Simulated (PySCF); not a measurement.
# Trend along the halogens: MP molecules

CCSD(T) with triple-zeta basis sets in PySCF, for the lowest determinant that a PBE0 search found; no spin–orbit coupling. De refers to high-spin ground-configuration atoms.

```csv
M,basis,"reference, frozen orbitals",state (unpaired electrons),Re (Å),ωe (cm⁻¹),De (eV)
F,def2-TZVPPD,"UHF, 6",triplet (π ↑↑),1.601,844,4.44
Br,def2-TZVPPD,"UHF, 14",triplet (π ↑↑),2.190,429,2.66
I,def2-TZVPP,"UHF, 9",triplet (π ↑↑),2.391,365,2.18
At,x2c-TZVPPall,"UHF, 39",triplet (π ↑↑),2.490,336,1.98
```

The shortest bond is that of PF (1.601 Å), the longest that of PAt (2.490 Å).

The rows differ in basis set, which adds steps of its own.

Down a group the atoms grow and get heavier, so bonds lengthen and wavenumbers fall; this series shows no clear exception.

Correlated steps freeze the inner cores (6 to 39 orbitals); shallow outer-core shells are correlated. Spin–orbit coupling is left out, which matters for elements this heavy, above all for dissociation energies. States were picked by a PBE0 search and need not be the measured ground states.
